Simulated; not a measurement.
Results of a calculation; reference values are marked as such.
Charge is removed step by step from the 5d5/2 level of the americium ion Am+, starting from [Xe] 4f14 5d(3/2: 4, 5/2: 6) 5f7 6s2 6p6 7s1. Code: a radial shooting solver on a logarithmic mesh with Libxc functionals. Model: Dirac Kohn-Sham, PBE, spin-unpolarised, spherical densities, finite nucleus; open shells fill j = l - 1/2 first; Fermi nuclear charge, rms radius 5.9048 fm.

[
 {"removed (e)": "0", "E - E(0) (eV)": "0.000", "eigenvalue (eV)": "-112.29", "E minus straight line (eV)": "0.000"},
 {"removed (e)": "0.25", "E - E(0) (eV)": "28.527", "eigenvalue (eV)": "-115.96", "E minus straight line (eV)": "-1.453"},
 {"removed (e)": "0.5", "E - E(0) (eV)": "57.995", "eigenvalue (eV)": "-119.81", "E minus straight line (eV)": "-1.966"},
 {"removed (e)": "0.75", "E - E(0) (eV)": "88.448", "eigenvalue (eV)": "-123.83", "E minus straight line (eV)": "-1.494"},
 {"removed (e)": "1", "E - E(0) (eV)": "119.92", "eigenvalue (eV)": "-127.99", "E minus straight line (eV)": "0.000"}
]

Removing the whole electron costs 119.92 eV by Delta-SCF, against 112.29 eV from minus the eigenvalue at the starting occupation. Slater's transition state (half an electron removed) gives 119.81 eV. Integrating minus the eigenvalue over the occupation (Janak's theorem) gives 119.92 eV. The mean slope of the eigenvalue, de/dn, is 15.7 eV per electron.

Cost: 5 timed runs behind this needed 0.23 to 0.36 s of wall time each (median 0.27 s), on one thread (processor not recorded).
